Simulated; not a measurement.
System: C2H2Cl2, charge 0, singlet. C2H2Cl2 ((E)-1,2-dichloroethene, SMILES Cl/C=C/Cl).
B3LYP-D3(BJ)/def2-TZVP minimum from the program:
```
C
C 1 1.3222
H 1 1.0795 2 123.72
H 2 1.0795 1 123.72 3 -180.00
Cl 1 1.7304 3 114.59 2 180.00
Cl 2 1.7304 4 114.59 1 -180.00
```
Charge 0, spin multiplicity 1.

Total energies in hartree. Radicals and triplets start from unrestricted determinants; spin-orbit coupling is neglected. Cores are frozen in correlated methods. No relativity. For partners of very few electrons the exact lower level stands in for a higher one. The restricted determinant of C2H2Cl2 (Cl/C=C/Cl, singlet) is unstable towards broken spin symmetry in at least one set run.

```csv
species,HF/cc-pV(T+d)Z,CCSD(T)/cc-pV(T+d)Z,HF/cc-pV(Q+d)Z,CCSD(T)/cc-pV(Q+d)Z,CCSD(T)/cc-pV(D+d)Z,CCSDT(Q)/cc-pV(D+d)Z
"1: C2H2Cl2 ((E)-1,2-dichloroethene, SMILES Cl/C=C/Cl)",-995.93629,-996.71035,-995.94843,-996.77956,-996.48586,-996.48829
2: Cl (doublet),-459.48556,-459.67356,-459.48916,-459.69449,-459.60403,-459.60445
3: C (triplet),-37.69157,-37.78076,-37.69331,-37.78654,-37.76038,-37.76071
4: H (doublet),-0.49981,-0.49981,-0.49995,-0.49995,-0.49928,-0.49928
```

Task: Work out the enthalpy of formation at 298 K (by atomisation, with harmonic B3LYP-D3(BJ) thermal terms and the atoms' measured values of the G2/97 table; no spin-orbit terms) in kcal/mol: take Hartree-Fock from cc-pV(Q+d)Z, extrapolate the CCSD(T) correlation energy as X^-3 (X = 3, 4), and add CCSDT(Q) - CCSD(T) in cc-pV(D+d)Z. The further terms named in the bracket sum to +0.82915 hartree. 1 hartree = 627.51 kcal/mol.

Result: 
Species 1: correlation (64·(-0.83113) - 27·(-0.77406))/37 = -0.87278; step -0.00243; E1 = -995.94843 + (-0.87278) + (-0.00243) = -996.82364
Species 2: correlation (64·(-0.20533) - 27·(-0.18800))/37 = -0.21798; step -0.00042; E2 = -459.48916 + (-0.21798) + (-0.00042) = -459.70756
Species 3: correlation (64·(-0.09323) - 27·(-0.08919))/37 = -0.09618; step -0.00033; E3 = -37.69331 + (-0.09618) + (-0.00033) = -37.78982
Species 4: correlation (64·(0.00000) - 27·(0.00000))/37 = 0.00000; step +0.00000; E4 = -0.49995 + (0.00000) + (+0.00000) = -0.49995
+1·E1 -2·E2 -2·E3 -2·E4 +0.82915 = 0.00017 hartree = 0.1 kcal/mol. Measured: 1.2 kcal/mol, 5.0 kJ/mol (CRC Handbook, as tabulated in the package chemicals); atomic spin-orbit terms, which the calculations lack, would raise the computed values. The composite differs from it by -1.1 kcal/mol; core, relativistic and spin-orbit terms are not in it.
